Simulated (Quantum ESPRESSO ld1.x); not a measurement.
Input file for ld1.x (Quantum ESPRESSO 7.5):

```
 &input
    atom='Ra',
    iswitch=1,
    rel=1,
    lsd=1,
    dft='PZ',
    config='[Hg] 6p4',
    verbosity='high',
    prefix='ld1',
    max_out_wfc=37,
    file_charge='ld1.rho',
 /
```

Standard output:

```
     Program LD1 v.7.5 starts

     --------------------------- All-electron run ----------------------------

     scalar relativistic calculation

     atomic number is 88.00
     dft =PZ   lsd =1 sic =0 latt =0  beta=0.20 tr2=1.0E-14
     Exchange-correlation= PZ
                           (   1   1   0   0   0   0   0)
     mesh =2137 r(mesh) = 100.55081 a.u. xmin = -8.00 dx = 0.00800
     1 Ry =  13.60569312 eV, c = 137.03599908

     n l     nl                  e(Ry)          e(Ha)          e(eV)
     1 0     1S 1( 1.00)   -7658.819016274   -3829.409508137-104203.5412200
     2 0     2S 1( 1.00)   -1409.887205765    -704.943602883 -19182.4926597
     2 1     2P 1( 3.00)   -1188.293941373    -594.146970686 -16167.5627062
     3 0     3S 1( 1.00)    -351.798618589    -175.899309295  -4786.4640456
     3 1     3P 1( 3.00)    -289.585017979    -144.792508990  -3940.0048876
     4 0     4S 1( 1.00)     -88.345975073     -44.172987536  -1202.0082255
     4 1     4P 1( 3.00)     -67.994750259     -33.997375129   -925.1157060
     3 2     3D 1( 5.00)    -231.950357173    -115.975178587  -3155.8453795
     5 0     5S 1( 1.00)     -20.593394967     -10.296697484   -280.1874123
     5 1     5P 1( 3.00)     -14.489493673      -7.244746837   -197.1396044
     4 2     4D 1( 5.00)     -46.299625579     -23.149812789   -629.9384973
     6 0     6S 1( 1.00)      -5.219045772      -2.609522886    -71.0087352
     5 2     5D 1( 5.00)      -7.834072798      -3.917036399   -106.5879904
     4 3     4F 1( 7.00)     -22.833860075     -11.416930038   -310.6704930
     6 1     6P 1( 3.00)      -3.736443342      -1.868221671    -50.8369015
     1 0     1S 2( 1.00)   -7658.813339582   -3829.406669791-104203.4639846
     2 0     2S 2( 1.00)   -1409.884163026    -704.942081513 -19182.4512611
     2 1     2P 2( 3.00)   -1188.289670286    -594.144835143 -16167.5045951
     3 0     3S 2( 1.00)    -351.795020747    -175.897510374  -4786.4150945
     3 1     3P 2( 3.00)    -289.581103503    -144.790551752  -3939.9516285
     4 0     4S 2( 1.00)     -88.340445050     -44.170222525  -1201.9329857
     4 1     4P 2( 3.00)     -67.988809013     -33.994404506   -925.0348712
     3 2     3D 2( 5.00)    -231.946689180    -115.973344590  -3155.7954739
     5 0     5S 2( 1.00)     -20.579177630     -10.289588815   -279.9939756
     5 1     5P 2( 3.00)     -14.473492261      -7.236746131   -196.9218941
     4 2     4D 2( 5.00)     -46.293180292     -23.146590146   -629.8508047
     6 0     6S 2( 1.00)      -5.128280511      -2.564140256    -69.7738109
     5 2     5D 2( 5.00)      -7.807044332      -3.903522166   -106.2202494
     4 3     4F 2( 7.00)     -22.827087008     -11.413543504   -310.5783407
     6 1     6P 2( 1.00)      -3.637211814      -1.818605907    -49.4867878

     final scf error:  2.5E-15 reached in  26 iterations

     Etot =  -49916.171268 Ry,  -24958.085634 Ha, -679144.108147 eV
     Total magnetization:    2.00 Bohr mag.

     Ekin =   57740.498628 Ry,   28870.249314 Ha,  785599.505107 eV
     Encl = -125378.711628 Ry,  -62689.355814 Ha,-1705864.274572 eV
     Eh   =   18566.862309 Ry,    9283.431155 Ha,  252615.030836 eV
     Exc  =    -844.820577 Ry,    -422.410289 Ha,  -11494.369519 eV

     normalization and overlap integrals

     s(1S/1S) =  1.000000  <r> =   0.0146  <r2> =    0.0003  r(max) =   0.0088
     s(1S/2S) = -0.048484
     s(1S/3S) = -0.021237
     s(1S/4S) = -0.010712
     s(1S/5S) = -0.005237
     s(1S/6S) = -0.002317
     s(2S/2S) =  1.000000  <r> =   0.0612  <r2> =    0.0045  r(max) =   0.0515
     s(2S/3S) = -0.013881
     s(2S/4S) = -0.006660
     s(2S/5S) = -0.003219
     s(2S/6S) = -0.001420
     s(2P/2P) =  1.000000  <r> =   0.0564  <r2> =    0.0039  r(max) =   0.0436
     s(2P/3P) = -0.010592
     s(2P/4P) = -0.004835
     s(2P/5P) = -0.002219
     s(2P/6P) = -0.000917
     s(3S/3S) =  1.000000  <r> =   0.1579  <r2> =    0.0285  r(max) =   0.1458
     s(3S/4S) = -0.004922
     s(3S/5S) = -0.002289
     s(3S/6S) = -0.001002
     s(3P/3P) =  1.000000  <r> =   0.1612  <r2> =    0.0301  r(max) =   0.1482
     s(3P/4P) = -0.004072
     s(3P/5P) = -0.001799
     s(3P/6P) = -0.000738
     s(4S/4S) =  1.000000  <r> =   0.3440  <r2> =    0.1335  r(max) =   0.3271
     s(4S/5S) = -0.001656
     s(4S/6S) = -0.000707
     s(4P/4P) =  1.000000  <r> =   0.3690  <r2> =    0.1546  r(max) =   0.3460
     s(4P/5P) = -0.001327
     s(4P/6P) = -0.000533
     s(3D/3D) =  1.000000  <r> =   0.1463  <r2> =    0.0250  r(max) =   0.1204
     s(3D/4D) = -0.002992
     s(3D/5D) = -0.001142
     s(5S/5S) =  1.000000  <r> =   0.7306  <r2> =    0.5967  r(max) =   0.6884
     s(5S/6S) = -0.000453
     s(5P/5P) =  1.000000  <r> =   0.8246  <r2> =    0.7638  r(max) =   0.7639
     s(5P/6P) = -0.000332
     s(4D/4D) =  1.000000  <r> =   0.3844  <r2> =    0.1702  r(max) =   0.3516
     s(4D/5D) = -0.000936
     s(6S/6S) =  1.000000  <r> =   1.6210  <r2> =    2.9236  r(max) =   1.4958
     s(5D/5D) =  1.000000  <r> =   0.9922  <r2> =    1.1203  r(max) =   0.8822
     s(4F/4F) =  1.000000  <r> =   0.3877  <r2> =    0.1772  r(max) =   0.3069
     s(6P/6P) =  1.000000  <r> =   1.9325  <r2> =    4.1602  r(max) =   1.7694
     s(1S/1S) =  1.000000  <r> =   0.0146  <r2> =    0.0003  r(max) =   0.0088
     s(1S/2S) = -0.048484
     s(1S/3S) = -0.021237
     s(1S/4S) = -0.010712
     s(1S/5S) = -0.005238
     s(1S/6S) = -0.002333
     s(2S/2S) =  1.000000  <r> =   0.0612  <r2> =    0.0045  r(max) =   0.0515
     s(2S/3S) = -0.013881
     s(2S/4S) = -0.006660
     s(2S/5S) = -0.003219
     s(2S/6S) = -0.001430
     s(2P/2P) =  1.000000  <r> =   0.0564  <r2> =    0.0039  r(max) =   0.0436
     s(2P/3P) = -0.010592
     s(2P/4P) = -0.004835
     s(2P/5P) = -0.002220
     s(2P/6P) = -0.000918
     s(3S/3S) =  1.000000  <r> =   0.1579  <r2> =    0.0285  r(max) =   0.1458
     s(3S/4S) = -0.004922
     s(3S/5S) = -0.002289
     s(3S/6S) = -0.001009
     s(3P/3P) =  1.000000  <r> =   0.1612  <r2> =    0.0301  r(max) =   0.1482
     s(3P/4P) = -0.004072
     s(3P/5P) = -0.001799
     s(3P/6P) = -0.000739
     s(4S/4S) =  1.000000  <r> =   0.3440  <r2> =    0.1335  r(max) =   0.3271
     s(4S/5S) = -0.001656
     s(4S/6S) = -0.000712
     s(4P/4P) =  1.000000  <r> =   0.3690  <r2> =    0.1546  r(max) =   0.3460
     s(4P/5P) = -0.001328
     s(4P/6P) = -0.000533
     s(3D/3D) =  1.000000  <r> =   0.1463  <r2> =    0.0250  r(max) =   0.1204
     s(3D/4D) = -0.002992
     s(3D/5D) = -0.001146
     s(5S/5S) =  1.000000  <r> =   0.7305  <r2> =    0.5965  r(max) =   0.6884
     s(5S/6S) = -0.000456
     s(5P/5P) =  1.000000  <r> =   0.8241  <r2> =    0.7626  r(max) =   0.7639
     s(5P/6P) = -0.000332
     s(4D/4D) =  1.000000  <r> =   0.3844  <r2> =    0.1702  r(max) =   0.3516
     s(4D/5D) = -0.000939
     s(6S/6S) =  1.000000  <r> =   1.6166  <r2> =    2.9103  r(max) =   1.4958
     s(5D/5D) =  1.000000  <r> =   0.9893  <r2> =    1.1129  r(max) =   0.8822
     s(4F/4F) =  1.000000  <r> =   0.3876  <r2> =    0.1771  r(max) =   0.3069
     s(6P/6P) =  1.000000  <r> =   1.9371  <r2> =    4.1860  r(max) =   1.7694

     ------------------------ End of All-electron run ------------------------
```

Run on one thread of a shared host, so times are rough (Intel(R) Xeon(R) Processor @ 2.60GHz): 0.85 s of CPU time, 0.92 s wall, 26 iterations on 2137 mesh points.
